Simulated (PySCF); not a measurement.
H$_{3}$BCl$_{3}$N (SMILES ClB(Cl)Cl.N), singlet, geometry from GFN2-xTB, with bond 3-1 at 2.4 times its length; PySCF with CASSCF(6,7)/6-31G.

PySCF was given this input:
```python
from pyscf import gto, scf, mcscf
import numpy

mol = gto.M(
    atom='''
B     0.054229   -0.037460   -0.052609
Cl    0.343587    1.744968   -0.296482
Cl    1.193364   -1.500341    3.908071
Cl   -1.584722   -0.605957   -0.610195
N     1.118449   -0.772598   -1.085050
H     1.018775   -1.786345   -1.008474
H     2.071883   -0.502434   -0.837145
H     0.917587   -0.480022   -2.042931
''',
    basis='6-31g',
    charge=0,
    spin=0,
    verbose=4,
)

mf = scf.RHF(mol)
mf.kernel()
mc = mcscf.CASSCF(mf, 7, 6)
mc.fix_spin_(ss=0.0)
mc.kernel()
occ = numpy.linalg.eigvalsh(mc.fcisolver.make_rdm1(mc.ci, mc.ncas, mc.nelecas))[::-1]
ss = mc.fcisolver.spin_square(mc.ci, mc.ncas, mc.nelecas)[0]
print('natural occupations', occ.round(4), ' <S^2>', round(ss, 4))
```

What the program printed (banner, timings and long lists left out):

```
PySCF version 2.14.0

[INPUT] verbose = 4
[INPUT] num. atoms = 8
[INPUT] num. electrons = 66
[INPUT] charge = 0
[INPUT] spin (= nelec alpha-beta = 2S) = 0
[INPUT] symmetry False subgroup None
[INPUT] Mole.unit = angstrom
[INPUT] Symbol           X                Y                Z      unit          X                Y                Z       unit  Magmom
[...]
nuclear repulsion = 273.955433635321
number of shells = 37
number of NR pGTOs = 194
number of NR cGTOs = 63
basis = 6-31g
ecp = {}

******** <class 'pyscf.scf.hf.RHF'> ********
method = RHF
initial guess = minao
damping factor = 0
level_shift factor = 0
DIIS = <class 'pyscf.scf.diis.CDIIS'>
diis_start_cycle = 1
diis_space = 8
diis_damp = 0
SCF conv_tol = 1e-09
SCF conv_tol_grad = None
SCF max_cycles = 50
direct_scf = True
direct_scf_tol = 1e-13
Set gradient conv threshold to 3.16228e-05
Initial guess from minao.
init E= -1459.53214577887
[...]
cycle= 1 E= -1459.01993125188  delta_E= 0.512  |g|= 0.644  |ddm|= 2.32

WARN: HOMO -0.184392829954339 == LUMO -0.18439140677013

cycle= 2 E= -1458.32809442126  delta_E= 0.692  |g|= 1.13  |ddm|= 3.02
[...]
cycle= 3 E= -1459.15631389677  delta_E= -0.828  |g|= 0.309  |ddm|= 2.65
[...]
cycle= 4 E= -1459.18137131228  delta_E= -0.0251  |g|= 0.18  |ddm|= 0.265
[...]
cycle= 5 E= -1459.19313407452  delta_E= -0.0118  |g|= 0.0754  |ddm|= 0.216
[...]
cycle= 6 E= -1459.1970439979  delta_E= -0.00391  |g|= 0.0191  |ddm|= 0.177
[...]
cycle= 7 E= -1459.19823073993  delta_E= -0.00119  |g|= 0.0124  |ddm|= 0.127
[...]
cycle= 8 E= -1459.19872825653  delta_E= -0.000498  |g|= 0.00672  |ddm|= 0.103
[...]
cycle= 9 E= -1459.19881083127  delta_E= -8.26e-05  |g|= 0.0013  |ddm|= 0.0483
[...]
cycle= 10 E= -1459.19881359664  delta_E= -2.77e-06  |g|= 0.000466  |ddm|= 0.012
[...]
cycle= 11 E= -1459.19881383974  delta_E= -2.43e-07  |g|= 5.77e-05  |ddm|= 0.00278
[...]
cycle= 12 E= -1459.19881384729  delta_E= -7.55e-09  |g|= 3.62e-05  |ddm|= 0.000343
[...]
cycle= 13 E= -1459.19881385288  delta_E= -5.59e-09  |g|= 1.9e-05  |ddm|= 0.000321
[...]
cycle= 14 E= -1459.19881385541  delta_E= -2.53e-09  |g|= 1.08e-05  |ddm|= 0.000248
[...]
cycle= 15 E= -1459.19881385628  delta_E= -8.74e-10  |g|= 3.22e-06  |ddm|= 0.000201
[...]
Extra cycle  E= -1459.1988138563  delta_E= -2.27e-11  |g|= 2.06e-06  |ddm|= 1.42e-05
converged SCF energy = -1459.1988138563

******** <class 'pyscf.mcscf.mc1step.CASSCF'> ********
CAS (3e+3e, 7o), ncore = 30, nvir = 26
max_cycle_macro = 50
max_cycle_micro = 4
conv_tol = 1e-07
[...]
CASCI E = -1459.20825827271  S^2 = 0.0000000
[...]
macro iter  40 ( 21 JK    4 micro), CASSCF E = -1459.28233787182  dE =  1.35937830e-06  S^2 = 0.0000000
               |grad[o]|=0.00321  |grad[c]|=0.00398  |ddm|=0.00196  |maxRot[o]|=0.00433
macro iter  41 ( 21 JK    4 micro), CASSCF E = -1459.28236854569  dE = -3.06738734e-05  S^2 = 0.0000000
               |grad[o]|=0.00318  |grad[c]|=0.000872  |ddm|=0.000326  |maxRot[o]|=0.0333
macro iter  42 ( 21 JK    4 micro), CASSCF E = -1459.28239178859  dE = -2.32428984e-05  S^2 = 0.0000000
               |grad[o]|=0.00234  |grad[c]|=0.00164  |ddm|=0.00164  |maxRot[o]|=0.0535
macro iter  43 ( 20 JK    4 micro), CASSCF E = -1459.28240047723  dE = -8.68863503e-06  S^2 = 0.0000000
               |grad[o]|=0.00296  |grad[c]|=0.00237  |ddm|=0.00289  |maxRot[o]|=0.0271
macro iter  44 ( 19 JK    4 micro), CASSCF E = -1459.28240442175  dE = -3.94452240e-06  S^2 = 0.0000000
               |grad[o]|=0.00267  |grad[c]|=0.00253  |ddm|=0.00285  |maxRot[o]|=0.0411
macro iter  45 ( 18 JK    4 micro), CASSCF E = -1459.28240734322  dE = -2.92146910e-06  S^2 = 0.0000000
               |grad[o]|=0.00259  |grad[c]|=0.00284  |ddm|=0.00324  |maxRot[o]|=0.0269
macro iter  46 ( 17 JK    4 micro), CASSCF E = -1459.28241127015  dE = -3.92693687e-06  S^2 = 0.0000000
               |grad[o]|=0.00226  |grad[c]|=0.00309  |ddm|=0.00303  |maxRot[o]|=0.00434
macro iter  47 ( 20 JK    4 micro), CASSCF E = -1459.28241362650  dE = -2.35634388e-06  S^2 = 0.0000000
               |grad[o]|=0.00155  |grad[c]|=0.00309  |ddm|=0.00197  |maxRot[o]|=0.00429
macro iter  48 ( 19 JK    4 micro), CASSCF E = -1459.28242116020  dE = -7.53370159e-06  S^2 = 0.0000000
               |grad[o]|=0.00112  |grad[c]|=0.000784  |ddm|=0.00419  |maxRot[o]|=0.0407
macro iter  49 ( 20 JK    4 micro), CASSCF E = -1459.28242505127  dE = -3.89107413e-06  S^2 = 0.0000000
               |grad[o]|=0.000528  |grad[c]|=0.000649  |ddm|=0.00288  |maxRot[o]|=0.0346
macro iter  50 ( 22 JK    4 micro), CASSCF E = -1459.28242075395  dE =  4.29732540e-06  S^2 = 0.0000000
               |grad[o]|=0.000549  |grad[c]|=0.00298  |ddm|=0.00306  |maxRot[o]|=0.0403
1-step CASSCF not converged,  50 macro (810 JK 171 micro) steps
CASSCF canonicalization
Density matrix diagonal elements [1.97470619 1.98823938 1.13546723 0.87786777 0.00761152 0.00776743
 0.00834047]
CASSCF energy = -1459.28242075395
CASCI E = -1459.28242075395  E(CI) = -8.69794335943607  S^2 = 0.0000000
natural occupations [1.9915 1.991  1.2053 0.7922 0.0086 0.0083 0.0032]  <S^2> 0.0
```

The run did not converge; its last values are not results.
